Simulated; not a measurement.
# Reading a saddle point

A first-order saddle point of BH4ClO2, closed shell, PBE0-D4/def2-TZVP, with one imaginary mode of 860i cm⁻¹:

```xyz
8
angstrom
B -0.1173 0.0023 -0.2153
Cl 1.5070 -0.1826 1.3211
O 0.3667 0.3943 -1.4152
O -1.1790 0.5713 0.4148
H 0.5732 -1.1479 0.3704
H -0.1285 -1.3544 -0.2459
H 0.2083 1.3268 -1.5858
H -1.2305 0.3902 1.3557
```

Basis: def2-TZVPP and def2-QZVPP; cores frozen in the correlated methods. Extrapolation: Hartree–Fock as exp(−7.88 √X), correlation as X^−2.97.

Q: Which contacts change along the imaginary mode, and what lies on either side? (A judgement: the text doesn't fix the answer.)

A: By the calculation: The step is BH₂ClO₂ ([OH][B]([OH])[Cl]) + H₂ → BH₃O₂ ([OH][BH][OH]) + HCl, with the molecules in contact on both sides. Shortening one way: B1–H6, Cl2–H5; lengthening the same way: B1–Cl2, H5–H6.
```tsv
pair	one side (Å)	saddle (Å)	other side (Å)
B1–H6	3.23	1.36	1.19
Cl2–H5	3.40	1.65	1.30
B1–Cl2	1.77	2.24	4.12
H5–H6	0.75	0.96	3.07
```

Q: Which side is lower, and how far does the saddle lie above each? (Judge from chemistry; the value comes from the calculation.)

A: By the calculation: The side with B1–Cl2, H5–H6 short is lower by 10.18 kcal/mol; the saddle lies 47.87 kcal/mol above it and 37.68 kcal/mol above the other (CCSD(T) at an estimated basis limit (MP2 extrapolated from triple and quadruple zeta, plus CCSD(T) − MP2 in triple zeta); electronic energies).

No T1 diagnostic of these runs exceeds 0.013.

Labels in which every atom is bracketed show which atoms are joined, not bond orders.

For scale, one of the runs: CCSD(T)/def2-TZVPP, 191 basis functions, launched by `dft run in.yaml --threads 2 --pin off --events-out ev --progress --plain --max-ram 4352MiB`. Time: 53 s of wall clock on 2 CPU threads of an Arm Neoverse V2; the host was shared. Peak host memory: 2.2 GiB.
